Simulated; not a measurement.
All-electron atom: the einsteinium ion Es6+ in [Rn] 5f7. Method: scalar-relativistic Kohn-Sham, SCAN, spin-polarised, spherical densities, finite nucleus; open shells are filled with parallel spins first (spin-orbit coupling, left out, can overturn this in heavy ions); meta-GGA in the generalised Kohn-Sham scheme; Fermi nuclear charge, rms radius 5.85 fm (estimated from 0.836 A^(1/3) + 0.57 fm); computed with a radial shooting solver on a logarithmic mesh with Libxc functionals.

Normalised radial functions P(r) = r R(r), r in bohr:

```
   r/bohr * 6p down, o 5f up (the largest magnitude, 1.04, reaches the edge; | marks zero, & curves that meet)
 0.002501                             &
 0.003852                             o*
 0.005934                             o*
  0.00914                             o *
  0.01408                             o   *
  0.02169                             o    *
   0.0334                             o    *
  0.05186                             |&
  0.07989                       *     |   o
   0.1231                        *    |         o
   0.1895                             |     *        o
    0.292                             |      *  o
   0.4497                  * o        |
   0.6927  o                    *     |
    1.076    o                        |                    *
    1.657                 o           |                     *
    2.552                           o |      *
    3.931                             &
```

6p down: eigenvalue -96.938 eV, 4 radial nodes at r = 0.0539, 0.153, 0.347, 0.766 bohr, <r> = 1.46 bohr, 90 % of the charge inside 2.06 bohr. 5f up: eigenvalue -88.953 eV, 1 radial node at r = 0.376 bohr, <r> = 0.982 bohr, 90 % of the charge inside 1.50 bohr.

Timing: the run behind this needed 0.45 s of wall time on one thread (processor not recorded).
